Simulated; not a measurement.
A set of 12 reactions (ligand exchange), with CCSD(T)/CBS values in kJ/mol:

```json
{"reaction": "`O[SiH2][CH2][GeH2][OH]` + `C[SiH](O)O` → `C[SiH](O)[O][GeH2][OH]` + `C[SiH2]O`", "ΔE": "-43.5"}
{"reaction": "`C[SiH2]S[SiH3]` + CH₃OH → `CO[SiH2]S[SiH3]` + CH₄", "ΔE": "-104.5"}
{"reaction": "`CC(C)S[SiH3]` + H–F → `F[SiH3]` + `CC(C)S`", "ΔE": "-69.7"}
{"reaction": "`C[CH2][Al]([OH])[OH]` + HBr → `[OH][Al]([OH])[Br]` + `CC`", "ΔE": "-173.0"}
{"reaction": "`Cl[SiH2][SbH2]` + `CC[NH][GeH3]` → `CC[N]([GeH3])[SiH2]Cl` + `[SbH3]`", "ΔE": "-45.1"}
{"reaction": "`CC(C)[CH2][AlH2]` + `C[SeH]` → `C[Se][AlH2]` + `CC(C)C`", "ΔE": "-139.7"}
{"reaction": "`[CH3][GeH2][AlH][Cl]` + `[SiH3]N[SiH3]` → `[SiH3][N]([SiH3])[AlH][Cl]` + `[CH3][GeH3]`", "ΔE": "-83.8"}
{"reaction": "`N=[CH][AlH][OH]` + HI → `[OH][AlH][I]` + `C=N`", "ΔE": "-170.0"}
{"reaction": "`N=C(N)O[SiH3]` + `OC(F)[SiH3]` → `FC([SiH3])O[SiH3]` + `N=C(N)O`", "ΔE": "-1.0"}
{"reaction": "`OB(Cl)O[SiH3]` + `[NH2][GeH3]` → `[SiH3][NH][GeH3]` + `OB(O)Cl`", "ΔE": "33.2"}
{"reaction": "`[SiH3]/C=C\\[SiH2]Cl` + `O[Si](O)(O)F` → `O[Si](O)(F)O[SiH3]` + `C=C[SiH2]Cl`", "ΔE": "-116.3"}
{"reaction": "`C#C[SiH2]O` + `NBO` → `OBN[SiH2]O` + `C#C`", "ΔE": "-15.0"}
```

Gas-phase electronic energies from the program, PBE0-D4/def2-TZVP geometries. CCSD(T)/CBS adds triple-zeta CCSD(T) − MP2 to the extrapolated MP2 energy (def2 sets, frozen cores). This one scheme is used for every species. Functionals use def2-TZVPP. B3LYP here is the variant with VWN-RPA as its local correlation; programs differ in this. def2 core potentials past Kr. For Br, Ge, I, Sb, Se outer-core shells are correlated without core-valence functions, which leaves a few kJ/mol of doubt a bond. Scalar relativity is left out up to krypton. Each species was taken in one conformer, which may not be the lowest.

**Question.** Give the mean, mean absolute and largest difference (level minus CCSD(T)/CBS, kJ/mol) for: PBE-D4, r2SCAN-D4, ωB97M-V, B2PLYP, PBE, PBE0, B3LYP, HF/def2-TZVPP, MP2/def2-TZVPP, SCS-MP2/def2-TZVPP, CCSD/def2-TZVPP, SCS-MP2/def2-QZVPP, MP2/CBS(def2), CCSD/CBS(def2). (Estimate.)

**Answer.** Computed: 
| level | mean | mean absolute | largest |
| --- | --- | --- | --- |
| PBE-D4 | 7.7 | 8.5 | 18.5 |
| r2SCAN-D4 | 0.2 | 2.3 | -5.2 |
| ωB97M-V | 0.0 | 2.8 | 5.9 |
| B2PLYP | -1.3 | 3.9 | -12.7 |
| PBE | 8.2 | 8.8 | 20.0 |
| PBE0 | 4.8 | 5.5 | 15.5 |
| B3LYP | 0.9 | 6.2 | -17.9 |
| HF/def2-TZVPP | -10.4 | 12.7 | -32.7 |
| MP2/def2-TZVPP | -2.3 | 2.9 | -8.1 |
| SCS-MP2/def2-TZVPP | -3.4 | 4.3 | -9.1 |
| CCSD/def2-TZVPP | -1.7 | 2.9 | -8.7 |
| SCS-MP2/def2-QZVPP | -3.3 | 4.0 | -7.8 |
| MP2/CBS(def2) | -1.7 | 3.0 | -9.6 |
| CCSD/CBS(def2) | -1.1 | 1.7 | -5.2 |

The largest T1 diagnostic in the set is 0.014, for `[SbH3]` (customary mark 0.02).

CCSD(T)/CBS is a level of theory with its own doubt, and the functionals carry their triple-zeta basis error, so these figures describe this set and don't rank the functionals.

Wall times of runs on species here (2 to 16 atoms): PBE0-D4/def2-TZVPP single point (48 runs), 0.15 to 12 s each on 2 to 4 threads, plus one NVIDIA H100 GPU for 5 of the runs; r2SCAN-D4/def2-TZVPP single point (48 runs), 0.5 to 17 s each on 2 to 4 threads, plus one NVIDIA H100 GPU for 5 of the runs; wB97M-V/def2-TZVPP single point (48 runs), 0.55 to 35 s each on 2 to 4 threads, plus one NVIDIA H100 GPU for 5 of the runs; CCSD(T)/def2-QZVPP single point (14 runs), 0.75 s to 4.8 min each on 2 threads, plus one NVIDIA H100 GPU for 4 of the runs; PBE0-D4/def2-TZVP relaxation (48 runs), 0.76 s to 3.8 min each on 2 to 4 threads, plus one NVIDIA H100 GPU for 6 of the runs; PBE0-D4/def2-TZVP vibrational analysis (42 runs), 1.2 s to 8.3 min each on 2 to 4 threads, plus one NVIDIA H100 GPU for 3 of the runs. They ran on various AMD EPYC, Arm Neoverse and Intel Xeon processors (where recorded). Some hosts and some GPUs were shared, and the program was a development build.
